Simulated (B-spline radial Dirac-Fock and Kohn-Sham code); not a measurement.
**Magnetic form factor of the 5f shell of U**

System: atomic uranium, [Rn] 5f4 6d1 7s1 (an excited configuration).

Calculated with a B-spline atomic structure program, using relativistic Hartree-Fock (Dirac-Fock) wave functions, averaged over the configuration. ⟨j_K⟩ is the integral of the 5f radial density with the spherical Bessel function j_K(4πsr), s = sin θ/λ.

```csv
s (Å⁻¹),⟨j0⟩,⟨j2⟩,⟨j4⟩,⟨j6⟩
0,1.0000,0.0000,0.0000,0.0000
0.08,0.8619,0.0523,0.0021,0.0001
0.1,0.7972,0.0748,0.0043,0.0003
0.12,0.7277,0.0973,0.0077,0.0007
0.15,0.6207,0.1289,0.0145,0.0017
0.18,0.5165,0.1552,0.0231,0.0035
0.22,0.3900,0.1804,0.0361,0.0069
0.26,0.2822,0.1940,0.0496,0.0114
0.32,0.1578,0.1959,0.0682,0.0195
0.39,0.0634,0.1783,0.0847,0.0299
0.47,0.0059,0.1447,0.0947,0.0410
0.58,-0.0196,0.0944,0.0947,0.0525
0.7,-0.0151,0.0496,0.0823,0.0585
0.85,0.0014,0.0150,0.0595,0.0573
1.04,0.0153,-0.0018,0.0322,0.0469
1.26,0.0177,-0.0025,0.0114,0.0311
1.54,0.0112,0.0037,0.0005,0.0144
```

Radial moments of the shell: ⟨r²⟩ = 3.325, ⟨r⁴⟩ = 32.90, ⟨r⁶⟩ = 875.0 in powers of bohr.
